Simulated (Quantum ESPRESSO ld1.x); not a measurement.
Fr5+, 82 electrons, occupied as [Hg] 6p2 (the NIST ground configuration). Calculated with ld1.x of Quantum ESPRESSO 7.5: non-relativistic Kohn-Sham, LDA (Slater exchange, VWN5 correlation), spin-unpolarised, spherical densities, point nucleus; relativity is left out, which matters for an element this heavy.

Radial electron density D(r) = 4 pi r^2 rho(r):

```
   r/bohr * D(r) (the largest magnitude, 160, reaches the edge; | marks zero)
0.0006662 |*
0.0008957 |*
 0.001204 | *
 0.001619 |   *
 0.002177 |      *
 0.002927 |          *
 0.003935 |               *
 0.005248 |                      *
 0.007056 |                             *
 0.009486 |                                   *
  0.01275 |                                      *
  0.01715 |                                    *
  0.02305 |                                   *
    0.031 |                                       *
  0.04134 |                                                 *
  0.05558 |                                                      *
  0.07473 |                                                *
   0.1005 |                                              *
   0.1351 |                                                    *
   0.1816 |                                          *
   0.2442 |                                *
   0.3257 |                                     *
   0.4378 |                          *
   0.5887 |            *
   0.7914 |          *
    1.064 |      *
    1.431 |  *
    1.923 |*
    2.565 *
    3.449 *
    4.637 *
```

D(r) has 4 maxima, at r = 0.0131, 0.0534, 0.135, 0.331 bohr, and minima at 0.0223, 0.0898, 0.240 bohr, inside which lie 1.92, 11.43, 30.72 electrons.

Time and hardware: the run behind this took 1.4 s (wall time) on one thread (processor not recorded).
